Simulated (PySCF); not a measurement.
C3H8N (SMILES [CH2]NCC), doublet, geometry from GFN2-xTB. Base run: DF-R2SCAN/cc-pVDZ in PySCF.

Input for PySCF:
```python
from pyscf import gto, scf, dft

mol = gto.M(
    atom='''
C     1.83837788    0.50768624    0.14523692
N     0.47015236    0.43049383    0.36749993
C    -0.35118331   -0.32436927   -0.54864423
C    -1.73716938   -0.54538228    0.04424207
H     2.31059317   -0.39053467   -0.20746643
H     2.38702468    1.14489471    0.81266347
H     0.05420302    1.31043497    0.64595892
H    -0.44485095    0.17886649   -1.52564641
H     0.14296480   -1.28515797   -0.71687676
H    -1.65803034   -1.04878092    1.00444777
H    -2.33823590   -1.15637235   -0.62364002
H    -2.24488629    0.40558487    0.19305125
''',
    basis='cc-pvdz',
    spin=1,
    verbose=4,
)

mf = dft.UKS(mol)
mf.xc = 'r2scan'
mf = mf.density_fit(auxbasis='def2-universal-jkfit')
mf.kernel()
```

Variants of this job, named by their change:

| change | ΔE vs base (eV) | <S^2> | SCF cycles | dipole (D) |
|---|---|---|---|---|
| base | 0.00 | 0.754 | 11 | 1.15 |
| charge = 0; multiplicity = 4 | 7.44 | 3.760 | 14 | 3.50 |
| charge = 2; multiplicity = 2 | 23.32 | 0.753 | 17 | - |
| charge = 0; multiplicity = 6 | [?] | [?] | 16 | [?] |
| reference = restricted open-shell | [?] | 0.750 | 10 | [?] |
| charge = 2; multiplicity = 2; reference = restricted open-shell | 23.35 | 0.750 | 15 | - |
| charge = 1; multiplicity = 1 | 6.54 | 0.000 | 10 | - |
| charge = 0; multiplicity = 4; reference = restricted open-shell | 7.58 | 3.750 | 17 | 3.49 |
| charge = 1; multiplicity = 3 | 9.63 | 2.009 | 12 | - |
| charge = 1; multiplicity = 3; reference = restricted open-shell | 9.75 | 2.000 | 15 | - |
| charge = -1; multiplicity = 1 | 2.30 | 0.000 | 13 | - |

### Question
Some entries are withheld; supply them.

### Answer

- charge = 0; multiplicity = 6, ΔE vs base (eV): 17.48
- charge = 0; multiplicity = 6, <S^2>: 8.763
- charge = 0; multiplicity = 6, dipole (D): 0.87
- reference = restricted open-shell, ΔE vs base (eV): 0.05
- reference = restricted open-shell, dipole (D): 1.16

Open shells are given as the SCF converged; they aren't shown to be the lowest states, and a large step between rows can be another state.

All states are at the same geometry, so the differences are vertical. Another spin state of an ion may lie lower. Anions depend strongly on diffuse functions, and one that lies above the neutral species isn't bound at this level. A row whose <S^2> is well above S(S+1) is a mixture of spin states.
